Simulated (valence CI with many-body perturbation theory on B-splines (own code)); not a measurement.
Values are calculated unless marked as measured or tabulated.
**Fl LXXXIII: magnetic and hyperfine properties of the levels**

Method: configuration interaction combined with many-body perturbation theory (CI+MBPT): four valence electrons over a frozen Dirac-Fock core [Ar] 3d10, a basis of 11 s, 11 p, 10 d, 8 f, 5 g, 2 h functions for each j, with the one-electron correlation potential Σ1, the two-electron term Σ2, the three-electron term Σ3, Breit, model QED; selected CI, second order for the rest, scaled by the run's own slope (own B-spline code, finite nucleus).

The last digits are not significant, and no measured levels were compared; by estimate large intervals hold to a few tenths of a per cent, small ones and those within an open d or f shell to about a per cent. Among the levels kept, up to 600 cm⁻¹ of a level comes from second order outside the variational space, and about a tenth of that is noise between levels of different J, which matters for small intervals. The list stops below the first excitations out of the core. The start configuration was taken from a lighter ion of the sequence.

A/g_I is the dipole constant over the nuclear g factor μ/I (μ in nuclear magnetons, uniformly magnetised nucleus), B/Q the quadrupole constant per barn. Both hold the static response of the core; the bare values leave it out. Large factors of s and p1/2 electrons are usually good to 5 to 10 %; those of open d and f shells near neutrality can be off by tens of per cent, and small factors of p3/2, d and f electrons come from cancelling terms and can be off by a factor of two or in sign, in half-filled shells by more. B is blank for J = 1/2, where it vanishes, and for nearly pure S terms. Energies count from the lowest level. Levels with J = 0 are left out.

Levels are named by their leading jj configuration (3d3/2^4 stands for four electrons in 3d with j = 3/2), which in mixed levels can hold well under half, so a name can repeat and another be missing. Letters in brackets count levels of one name in rising energy.

| Level | E (Ry) | g | A/g_I (MHz) | A/g_I bare | B/Q (MHz/b) | B/Q bare |
| --- | --- | --- | --- | --- | --- | --- |
| (4s^2 4p1/2 4p3/2) J=1 | 77.60 | 1.487 | -2380000 | -2330000 | 397000 | 388000 |
| (4s^2 4p1/2 4p3/2) J=2 | 78.11 | 1.152 | 3020000 | 2940000 | 768000 | 752000 |
| (4s 4p1/2^2 4p3/2) J=2 | 93.43 | 1.493 | 6350000 | 6190000 | 774000 | 757000 |
| (4s 4p1/2^2 4p3/2) J=1 | 95.25 | 1.122 | -5570000 | -5440000 | 417000 | 408000 |
| (4s^2 4p1/2 4d3/2) J=2 | 99.85 | 0.748 | 2910000 | 2850000 | 167000 | 165000 |
| (4s^2 4p1/2 4d3/2) J=1 | 102.51 | 0.837 | -2720000 | -2650000 | 85300 | 84200 |
| (4s^2 4p1/2 4d5/2) J=2 | 114.90 | 1.278 | -1740000 | -1690000 | 107000 | 105000 |
| (4s^2 4p1/2 4d5/2) J=3 | 115.10 | 1.097 | 1900000 | 1860000 | 119000 | 116000 |
| (4s 4p1/2^2 4d3/2) J=1 | 115.85 | 0.473 | -5930000 | -5780000 | 76100 | 75200 |
| (4s 4p1/2^2 4d3/2) J=2 | 116.44 | 1.097 | 6240000 | 6090000 | 150000 | 148000 |
| (4s 4p1/2^2 4d5/2) J=3 | 130.56 | 1.323 | 4090000 | 3990000 | 117000 | 114000 |
| (4s 4p1/2^2 4d5/2) J=2 | 131.65 | 1.040 | -3990000 | -3890000 | 96100 | 93600 |
| (4s^2 4p1/2 4f5/2) J=3 | 138.11 | 0.810 | 1880000 | 1840000 | 44600 | 39400 |
| (4s^2 4p1/2 4f5/2) J=2 | 139.07 | 0.876 | -1820000 | -1770000 | 24300 | 20400 |
| (4s^2 4p1/2 4f7/2) J=3 | 143.12 | 1.191 | -1310000 | -1270000 | 33600 | 25600 |
| (4s^2 4p1/2 4f7/2) J=4 | 143.19 | 1.070 | 1410000 | 1380000 | 31200 | 22300 |
| (4s 4p1/2^2 4f5/2) J=2 | 154.17 | 0.647 | -4050000 | -3950000 | 17300 | 13400 |
| (4s 4p1/2^2 4f5/2) J=3 | 154.42 | 1.044 | 4080000 | 3990000 | 23900 | 19200 |
| (4s^2 4p3/2^2) J=2 | 156.22 | 1.316 | 324000 | 311000 | 28100 | 27600 |
| (4s 4p1/2^2 4f7/2) J=4 | 158.91 | 1.241 | 3090000 | 3020000 | 16700 | 8070 |
| (4s 4p1/2^2 4f7/2) J=3 | 159.46 | 1.013 | -3010000 | -2930000 | 15300 | 7660 |
| (4s 4p1/2 4p3/2^2) J=2 [a] | 170.25 | 1.546 | 3380000 | 3290000 | 78800 | 77200 |
| (4s 4p1/2 4p3/2^2) J=3 | 171.55 | 1.314 | 6100000 | 5950000 | 11900 | 11800 |
| (4s 4p1/2 4p3/2^2) J=1 [a] | 173.37 | 1.302 | 4540000 | 4430000 | -537000 | -525000 |
| (4s 4p1/2 4p3/2^2) J=2 [b] | 173.41 | 1.084 | 322000 | 309000 | -39300 | -38600 |
| (4s 4p1/2 4p3/2^2) J=1 [b] | 173.65 | 1.323 | 4740000 | 4630000 | 462000 | 452000 |
| (4s^2 4p3/2 4d3/2) J=2 | 179.69 | 1.048 | 140000 | 136000 | -16200 | -15800 |
| (4s^2 4p3/2 4d3/2) J=3 | 179.86 | 1.062 | 291000 | 284000 | 926000 | 908000 |
| (4s^2 4p3/2 4d3/2) J=1 | 179.98 | 1.076 | 331000 | 323000 | -378000 | -371000 |
| (4p1/2^2 4p3/2^2) J=2 | 189.15 | 1.302 | 518000 | 497000 | 29000 | 28500 |
| (4s^2 4p3/2 4d5/2) J=4 | 191.98 | 1.236 | 158000 | 154000 | 939000 | 918000 |
| (4s 4p1/2 4p3/2 4d3/2) J=1 [a] | 192.17 | 1.090 | 2020000 | 1970000 | -364000 | -357000 |
| (4s 4p1/2 4p3/2 4d3/2) J=2 [a] | 192.25 | 1.056 | 1700000 | 1660000 | -107000 | -104000 |
| (4s 4p1/2 4p3/2 4d3/2) J=3 [a] | 192.64 | 1.104 | 3510000 | 3430000 | 360000 | 353000 |

Run time: the calculation behind this needed 1.7 min of wall time on one thread of Intel Xeon 6975P-C (Granite Rapids). The host was shared, so the time is rough.
